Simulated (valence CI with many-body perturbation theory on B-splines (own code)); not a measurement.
## Mt68+: what the settings do

Calculated by valence CI with perturbative core correlation (CI+MBPT): five valence electrons over a frozen Dirac-Fock core [Kr], radial functions for each j: 6 s, 6 p, 5 d, 5 f, 1 g, with the one-electron correlation potential Σ1 (screened to all orders), the two-electron term Σ2, the three-electron term Σ3, Breit, model QED; selected single and double excitations, second order for the rest, scaled by the run's own slope (own B-spline code, finite nucleus).

The last digits are not significant, and no measured levels were compared; by estimate large intervals hold to a few tenths of a per cent, small ones and those within an open d or f shell to about a per cent. The list stops below the first excitations out of the core. Only levels of the ground parity were solved; by the run's estimate the other parity begins above the list, which can be wrong where configurations are misplaced.

The reference run has the lowest level (4d3/2^4 4d5/2) J=5/2 and an ionisation energy of 4925.62 eV. Its largest variational space holds 9999 state functions.

Levels are named by their leading jj configuration (3d3/2^4 stands for four electrons in 3d with j = 3/2), which in mixed levels can hold well under half, so a name can repeat and another be missing. Letters in brackets count levels of one name in rising energy.

Changed runs:
A. Breit term on → off
B. size limit of the variational space 10000 → 3000; orbitals per symmetry with explicit Σ2 and valence Breit (the others get mean screening factors) 5 → 2
C. scale of Σ1 1 → 0; Davidson tolerance 2e-05 → 0.0003
D. cutoff of virtual states (hartree) 23762 → 296.06 (bad on purpose)

Excitation energies of the reference run in cm⁻¹, and shifts in cm⁻¹:

```
                      Level  Reference       A      B      C      D
(4d3/2^3 4d5/2^2) J=5/2 [a]    1029220  +15787    +22  -2332   -486
(4d3/2^3 4d5/2^2) J=7/2 [a]    1088990  +18015    +19  -2329   -446
(4d3/2^3 4d5/2^2) J=3/2 [a]    1100010  +15182    +89  -2333   -451
   (4d3/2^3 4d5/2^2) J=11/2    1100300  +22817    +84  -2332   -425
    (4d3/2^3 4d5/2^2) J=9/2    1129780  +20063    +29  -2337   -414
(4d3/2^3 4d5/2^2) J=5/2 [b]    1152250  +17854    +50  -2338   -420
(4d3/2^3 4d5/2^2) J=7/2 [b]    1172650  +18299    +55  -2343   -392
    (4d3/2^3 4d5/2^2) J=1/2    1181240  +15812   +130  -2355   -413
(4d3/2^3 4d5/2^2) J=3/2 [b]    1279520  +14678   +241  -2350   -376
     Ionisation energy (eV)    4925.62   +3.35  +0.08  -2.96  -0.50
```

Run times: 5 timed runs behind this took 51 to 75 s of wall time each (median 70 s), on one thread of Arm Neoverse N1. The hosts were shared with other jobs, which can slow a run.
